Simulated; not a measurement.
The numbers below are computed, except where a source is named.
Th XLII, configuration [Kr] 4d10 4f3.

Level of theory: scalar-relativistic Kohn-Sham, PBEsol, spin-polarised, spherical densities, finite nucleus; open shells are filled with parallel spins first (spin-orbit coupling, left out, can overturn this in heavy ions); Fermi nuclear charge, rms radius 5.7848 fm (a radial shooting solver on a logarithmic mesh with Libxc functionals).

Energy parts (hartree):
part                       energy
total                 -25420.9327
kinetic                29752.7590
electron-nucleus      -60974.2124
Hartree                 6177.7603
exchange-correlation    -377.2397

Orbitals (lengths in bohr, moments of r in powers of bohr; r(90%) holds 90 % of the orbital's charge):
1s down: occ. 1; eigenvalue (hartree) -4100.414; <r^2> 0.0002787; r(90%) 0.0261
1s up: occ. 1; eigenvalue (hartree) -4100.414; <r^2> 0.0002787; r(90%) 0.0261
2s up: occ. 1; eigenvalue (hartree) -811.4034; <r^2> 0.004176; r(90%) 0.0925
2s down: occ. 1; eigenvalue (hartree) -811.3948; <r^2> 0.004175; r(90%) 0.0925
2p up: occ. 3; eigenvalue (hartree) -689.7830; <r^2> 0.003690; r(90%) 0.0897
2p down: occ. 3; eigenvalue (hartree) -689.7755; <r^2> 0.003690; r(90%) 0.0897
3s up: occ. 1; eigenvalue (hartree) -249.5898; <r^2> 0.02650; r(90%) 0.223
3s down: occ. 1; eigenvalue (hartree) -249.4034; <r^2> 0.02647; r(90%) 0.223
3p up: occ. 3; eigenvalue (hartree) -215.5091; <r^2> 0.02806; r(90%) 0.232
3p down: occ. 3; eigenvalue (hartree) -215.3141; <r^2> 0.02803; r(90%) 0.232
3d up: occ. 5; eigenvalue (hartree) -185.1109; <r^2> 0.02325; r(90%) 0.218
3d down: occ. 5; eigenvalue (hartree) -184.9599; <r^2> 0.02321; r(90%) 0.218
4s up: occ. 1; eigenvalue (hartree) -103.6508; <r^2> 0.1124; r(90%) 0.449
4s down: occ. 1; eigenvalue (hartree) -103.3988; <r^2> 0.1125; r(90%) 0.449
4p up: occ. 3; eigenvalue (hartree) -91.69846; <r^2> 0.1258; r(90%) 0.477
4p down: occ. 3; eigenvalue (hartree) -91.46469; <r^2> 0.1260; r(90%) 0.478
4d up: occ. 5; eigenvalue (hartree) -79.82447; <r^2> 0.1289; r(90%) 0.490
4d down: occ. 5; eigenvalue (hartree) -79.59019; <r^2> 0.1292; r(90%) 0.491
4f up: occ. 3; eigenvalue (hartree) -68.22305; <r^2> 0.1118; r(90%) 0.469
4f down: occ. 0; eigenvalue (hartree) -67.94276; <r^2> 0.1122; r(90%) 0.470
5s up: occ. 0; eigenvalue (hartree) -55.65772; <r^2> 0.3570; r(90%) 0.785
5s down: occ. 0; eigenvalue (hartree) -55.54328; <r^2> 0.3580; r(90%) 0.786
5p up: occ. 0; eigenvalue (hartree) -50.62349; <r^2> 0.4015; r(90%) 0.834
5p down: occ. 0; eigenvalue (hartree) -50.52164; <r^2> 0.4025; r(90%) 0.835

The highest occupied level is 4f up at -1856.4 eV. The spin density at the nucleus is -51.7 e/bohr^3 (1s 0.1, 2s -13.6, 3s -112.7, 4s 74.6).

The calculation behind this took 0.2 s on one thread (processor not recorded).
